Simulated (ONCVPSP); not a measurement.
# How hard is this dysprosium ONCV potential?

Dy (Z = 66), optimised norm-conserving Vanderbilt (ONCV), made with ONCVPSP 4.0.1 (PBEsol, fully relativistic). Core [Kr] 4d10 4f9, reference 5s2 5p6 5d1 (charge +2). Waves: 5s: rc 2.15 bohr, ncon 5, nbas 9, qcut 6.1 1/bohr, 3 projectors, debl 2.9 Ha; 5p: rc 1.90 bohr, ncon 3, nbas 6, qcut 8 1/bohr, 1 projector; 5d: rc 2.50 bohr, ncon 4, nbas 8, qcut 7.3 1/bohr, 2 projectors, debl 3.7 Ha; f scattering state at 0.27 Ha: rc 2.00 bohr, ncon 4, nbas 7, qcut 6 1/bohr, 2 projectors, debl 1 Ha. Local part: polynomial inside 1.55 bohr (lpopt 5, dvloc0 2 Ha). Core correction: none.

Open shells are filled in proportion to 2j + 1.

In the s channel the program set the typed energies aside and used -2.455, 0.050, 2.950 Ha.

Q: For each optimised wave give the share of its norm inside rc, the residual kinetic energy above qcut (Ha) and the cutoffs (Ha) for errors of 10, 1, 0.1 and 0.01 mHa per electron.

A:

```
               wave  norm inside rc  residual KE  10 mHa  1 mHa  0.1 mHa  0.01 mHa
                 5s           0.963      1.0e-05    10.5   13.7     16.2      19.9
      s projector 2           0.086      9.3e-06     8.6   12.9     15.9      19.3
      s projector 3           0.092      2.6e-04    12.0   16.2     24.7      66.5
           5p j=3/2           0.784      1.7e-07    13.9   19.7     23.9      27.2
           5p j=1/2           0.838      1.9e-07    13.2   19.5     23.9      27.2
           5d j=5/2           0.636      2.5e-09     7.0   10.1     13.1      15.9
d projector 2 j=5/2           0.145      1.5e-08     9.1   12.3     18.1      21.8
           5d j=3/2           0.657      2.6e-09     7.4   10.6     13.7      16.6
d projector 2 j=3/2           0.148      1.5e-08     9.4   12.7     16.5      21.7
f projector 1 j=7/2           0.114      2.9e-03    15.0   30.8     50.3      69.1
f projector 2 j=7/2           0.178      4.5e-02    38.1   64.8     79.6     112.2
f projector 1 j=5/2           0.115      2.5e-03    14.6   29.0     49.8      68.1
f projector 2 j=5/2           0.180      4.5e-02    37.8   64.7     79.2     111.9
```

The occupied waves need 20 Ha and 24 Ha for 1 and 0.1 mHa. The cutoffs count occupied waves only; projector 2 of the f channel, the hardest unoccupied one, needs 65 Ha at the loose tolerance. Note: ghosts flagged at negative energy: f7/2 at -8.6 eV, f5/2 at -8.2 eV; GHOST(+) flagged for s at 309.6 eV. A true bound ghost makes a file unfit for plane-wave use.

Timing: the ONCVPSP run behind this took 6.8 s on one thread (processor not recorded).
